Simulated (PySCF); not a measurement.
A geometry optimisation on AlMe2(nacnacH) (`[CH3][Al]1([CH3])[NH]C=CC=[NH]->1`).

Method: PBE0-D3(BJ)/def2-SVP geometry optimisation, gas phase (PySCF 2.14.0). Start geometry: GFN2-xTB. A driver script takes a list of jobs; this job's settings line and coordinates (Å) are shown.

Command:
```bash
OMP_NUM_THREADS=1 python probes_run.py task.json out
```

Input:
```
{"job": {"xc": "PBE0", "basis": "def2-SVP", "d3": "d3bj", "grid": 1, "maxiter": 40, "shake": 0.03, "kind": "geom"}, "charge": 0, "multiplicity": 1}
Al     0.733070    -0.081740     0.478460
C      0.406670    -0.045530     2.442600
H     -0.680740     0.055340     2.741380
H      1.068120     0.781140     2.939630
H      0.787610    -0.976210     2.871280
C      2.462190     0.017740    -0.404620
H      2.478130    -0.133980    -1.483680
H      3.168750    -0.771860    -0.024160
H      3.013530     0.951990    -0.159860
N     -0.440920     1.351040    -0.283960
C     -1.538550     1.225360    -1.025930
C     -2.041080     0.022610    -1.413930
C     -1.600480    -1.173560    -1.107620
N     -0.486700    -1.339350    -0.322910
H     -0.186350     2.290750    -0.134500
H     -2.022180     2.178100    -1.374150
H     -2.942770     0.060790    -2.048190
H     -2.054940    -2.078920    -1.425120
H     -0.186120    -2.340280    -0.180130
```

Output:
```
step   0  E = -548.38380581  max force = 0.092513
step   1  E = -548.39867682  max force = 0.053675
step   2  E = -548.39890640  max force = 0.059408
step   3  E = -548.41075370  max force = 0.005294
step   4  E = -548.41102263  max force = 0.004739
step   5  E = -548.41118370  max force = 0.002683
step   6  E = -548.41127514  max force = 0.000717
step   7  E = -548.41129733  max force = 0.000345
step   8  E = -548.41131624  max force = 0.000542
step   9  E = -548.41132397  max force = 0.000345
optimisation converged
```

Energies in Eh; «max force» is the largest Cartesian gradient component in Eh/bohr.

**Question.** Give the first gradient maximum in eV/Å.

**Answer.** With 1 Eh/bohr = 51.422 eV/Å, 4.757 eV/Å.

**Question.** How much energy does the optimisation release, in eV?

**Answer.** E(step 0) − E(last step) = 0.027518 Eh, which is 0.749 eV.

Main results: final energy -548.41132 Eh after 9 steps; dipole 2.98 D.

**Question.** Where do the atoms end?

**Answer.** 0.082 Å rms from the input after alignment:
```
atom  x, y, z in Å
Al1    0.6388   -0.0101    0.4565
C2     0.4887   -0.0513    2.4231
H3    -0.5547    0.0412    2.7704
H4     1.0640    0.7610    2.9018
H5     0.8850   -0.9935    2.8422
C6     2.4527   -0.0064   -0.3187
H7     2.4437   -0.1030   -1.4179
H8     3.0775   -0.8272    0.0756
H9     2.9943    0.9276   -0.0835
N10   -0.4446    1.4051   -0.3088
C11   -1.5184    1.2575   -1.0594
C12   -2.0754    0.0385   -1.4552
C13   -1.5386   -1.2005   -1.0926
N14   -0.4671   -1.3866   -0.3485
H15   -0.2084    2.3789   -0.1416
H16   -2.0240    2.1687   -1.4094
H17   -2.9685    0.0545   -2.0782
H18   -2.0604   -2.0930   -1.4660
H19   -0.2472   -2.3681   -0.2051
```

On AMD EPYC 7R43, one thread, shared host with 256 logical CPUs at a one-minute load of 151, this took 2.5 min wall and 0.77 GiB of memory at its peak.
Labels such as C1 count atoms from 1, the log's own numbers from 0.
